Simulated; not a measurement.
Species: Ag IV. Configuration: [Kr] 4d8. Calculated with a radial shooting solver on a logarithmic mesh with Libxc functionals: Dirac Kohn-Sham, PBE, spin-unpolarised, spherical densities, finite nucleus; open shells fill j = l - 1/2 first; Fermi nuclear charge, rms radius 4.5454 fm.

Unscreened Slater integrals over Kohn-Sham orbitals (hartree). Large and small components are both included. Empty in this configuration: 5s1/2.

| integral | value |
|---|---|
| F0(4d5/2,4d5/2) | 0.72152 |
| F2(4d5/2,4d5/2) | 0.36217 |
| F4(4d5/2,4d5/2) | 0.23770 |
| F0(4d5/2,4d3/2) | 0.72536 |
| F2(4d5/2,4d3/2) | 0.36405 |
| G2(4d5/2,4d3/2) | 0.36385 |
| G4(4d5/2,4d3/2) | 0.23884 |
| F0(4d5/2,4p3/2) | 0.79769 |
| F2(4d5/2,4p3/2) | 0.39749 |
| G1(4d5/2,4p3/2) | 0.50213 |
| G3(4d5/2,4p3/2) | 0.30788 |
| F0(4d5/2,4p1/2) | 0.80660 |
| G3(4d5/2,4p1/2) | 0.30549 |
| F0(4d5/2,5s1/2) | 0.46276 |
| G2(4d5/2,5s1/2) | 0.077205 |
| F0(4d3/2,4d3/2) | 0.72926 |
| F2(4d3/2,4d3/2) | 0.36602 |
| F0(4d3/2,4p3/2) | 0.80292 |
| F2(4d3/2,4p3/2) | 0.40124 |
| G1(4d3/2,4p3/2) | 0.50786 |
| G3(4d3/2,4p3/2) | 0.31153 |
| F0(4d3/2,4p1/2) | 0.81203 |
| G1(4d3/2,4p1/2) | 0.50549 |
| F0(4d3/2,5s1/2) | 0.46360 |
| G2(4d3/2,5s1/2) | 0.075155 |
| F0(4p3/2,4p3/2) | 0.90316 |
| F2(4p3/2,4p3/2) | 0.47408 |
| F0(4p3/2,4p1/2) | 0.91635 |
| G2(4p3/2,4p1/2) | 0.47953 |
| F0(4p3/2,5s1/2) | 0.47841 |
| G1(4p3/2,5s1/2) | 0.035798 |
| F0(4p1/2,4p1/2) | 0.93030 |
| F0(4p1/2,5s1/2) | 0.48011 |
| G1(4p1/2,5s1/2) | 0.034148 |
| F0(5s1/2,5s1/2) | 0.38540 |

Run time: the run behind this took 0.13 s of wall time on one thread (processor not recorded).
